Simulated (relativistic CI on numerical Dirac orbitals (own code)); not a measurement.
## Inner-shell lines of Es76+

Method of calculation: Dirac-Coulomb-Breit CI, separate exchange-only KLI orbitals for each configuration, model QED, unscaled Slater integrals (own radial code, finite nucleus).

Configurations in the expansion (outside the closed core 1s2 2s2 3s2 3p6): 2p6 3d5, 2p5 3d6, 2p5 3d5 4s. Levels of other configurations are missing.

The table holds the strongest lines. The upper levels have an inner-shell vacancy. Auger decay, open to those above the ionisation limit, is not computed, and radiative decays to configurations outside the model are missing too. Absolute energies can be off by a few tenths of a per cent, so close lines can change order. LS names give the leading component, which can be well under half, for lower levels too. Brackets number the levels in order of energy.

| λ (Å) | Upper | Lower | A (s⁻¹) | gA (s⁻¹) |
| --- | --- | --- | --- | --- |
| 0.752442 | 2p5 3d6 2I°_13/2 [104] | 2p6 3d5 2I_13/2 [15] | 4.41e+15 | 6.17e+16 |
| 0.752366 | 2p5 3d6 2G°_7/2 [78] | 2p6 3d5 2F_7/2 [8] | 4.07e+15 | 3.26e+16 |
| 0.752274 | 2p5 3d6 4G°_11/2 [103] | 2p6 3d5 4G_11/2 [12] | 3.28e+15 | 3.94e+16 |
| 0.752171 | 2p5 3d6 2F°_5/2 [88] | 2p6 3d5 2D_3/2 [10] | 5.12e+15 | 3.07e+16 |
| 0.752135 | 2p5 3d6 4F°_9/2 [112] | 2p6 3d5 2H_9/2 [19] | 3.27e+15 | 3.27e+16 |
| 0.752133 | 2p5 3d6 2G°_9/2 [73] | 2p6 3d5 2G_9/2 [6] | 2.82e+15 | 2.82e+16 |
| 0.752113 | 2p5 3d6 2G°_9/2 [130] | 2p6 3d5 2G_9/2 [25] | 4.43e+15 | 4.43e+16 |
| 0.751819 | 2p5 3d6 2D°_5/2 [136] | 2p6 3d5 2D_5/2 [27] | 4.48e+15 | 2.69e+16 |
| 0.751787 | 2p5 3d6 2H°_11/2 [70] | 2p6 3d5 2H_11/2 [3] | 6.92e+15 | 8.30e+16 |
| 0.751729 | 2p5 3d6 2D°_5/2 [45] | 2p6 3d5 2D_5/2 [1] | 9.20e+15 | 5.52e+16 |
| 0.751639 | 2p5 3d6 2G°_9/2 [73] | 2p6 3d5 2H_11/2 [3] | 3.24e+15 | 3.24e+16 |
| 0.75161 | 2p5 3d6 2F°_5/2 [129] | 2p6 3d5 2G_7/2 [23] | 4.85e+15 | 2.91e+16 |
| 0.75156 | 2p5 3d6 2P°_3/2 [46] | 2p6 3d5 2D_5/2 [1] | 6.77e+15 | 2.71e+16 |
| 0.751325 | 2p5 3d6 2G°_9/2 [82] | 2p6 3d5 2G_9/2 [6] | 2.64e+15 | 2.64e+16 |
| 0.751262 | 2p5 3d6 2F°_5/2 [86] | 2p6 3d5 2F_7/2 [8] | 4.82e+15 | 2.89e+16 |
| 0.75123 | 2p5 3d6 2F°_7/2 [150] | 2p6 3d5 2G_9/2 [32] | 6.93e+15 | 5.55e+16 |
| 0.75111 | 2p5 3d6 2F°_7/2 [134] | 2p6 3d5 2G_9/2 [25] | 6.78e+15 | 5.42e+16 |
| 0.751086 | 2p5 3d6 2D°_5/2 [147] | 2p6 3d5 2F_7/2 [30] | 6.17e+15 | 3.70e+16 |
| 0.751068 | 2p5 3d6 2F°_7/2 [84] | 2p6 3d5 2G_9/2 [6] | 7.29e+15 | 5.83e+16 |
| 0.751041 | 2p5 3d6 2D°_5/2 [79] | 2p6 3d5 4G_7/2 [4] | 5.92e+15 | 3.55e+16 |
| 0.751026 | 2p5 3d6 2G°_9/2 [148] | 2p6 3d5 2H_11/2 [29] | 7.06e+15 | 7.06e+16 |
| 0.750858 | 2p5 3d6 2H°_11/2 [120] | 2p6 3d5 2I_13/2 [15] | 7.24e+15 | 8.69e+16 |
| 0.750832 | 2p5 3d6 2G°_9/2 [82] | 2p6 3d5 2H_11/2 [3] | 3.05e+15 | 3.05e+16 |
| 0.750817 | 2p5 3d6 2F°_7/2 [119] | 2p6 3d5 4G_9/2 [14] | 6.57e+15 | 5.25e+16 |
| 0.750577 | 2p5 3d6 2H°_9/2 [123] | 2p6 3d5 4G_11/2 [12] | 4.70e+15 | 4.70e+16 |
| 0.570915 | 2p5 3d6 2D°_5/2 [431] | 2p6 3d5 2F_7/2 [8] | 4.55e+15 | 2.73e+16 |
| 0.570711 | 2p5 3d6 2I°_13/2 [437] | 2p6 3d5 2I_13/2 [15] | 3.12e+15 | 4.37e+16 |
| 0.570629 | 2p5 3d6 2G°_9/2 [429] | 2p6 3d5 2H_11/2 [3] | 4.92e+15 | 4.92e+16 |
| 0.570421 | 2p5 3d6 2H°_11/2 [470] | 2p6 3d5 2G_9/2 [32] | 2.30e+15 | 2.76e+16 |
| 0.570153 | 2p5 3d6 2G°_9/2 [469] | 2p6 3d5 2F_7/2 [30] | 2.82e+15 | 2.82e+16 |
| 0.570134 | 2p5 3d6 2G°_9/2 [469] | 2p6 3d5 2H_11/2 [29] | 3.14e+15 | 3.14e+16 |
| 0.570128 | 2p5 3d6 2H°_11/2 [443] | 2p6 3d5 2I_13/2 [15] | 5.18e+15 | 6.22e+16 |
| 0.570111 | 2p5 3d6 2H°_11/2 [470] | 2p6 3d5 2H_11/2 [29] | 5.76e+15 | 6.91e+16 |
| 0.57003 | 2p5 3d6 2G°_7/2 [488] | 2p6 3d5 2D_5/2 [37] | 4.70e+15 | 3.76e+16 |
| 0.569793 | 2p5 3d6 2D°_5/2 [489] | 2p6 3d5 2D_5/2 [37] | 5.36e+15 | 3.22e+16 |

Cost: the run behind this took 1.5 s on one thread (processor not recorded).
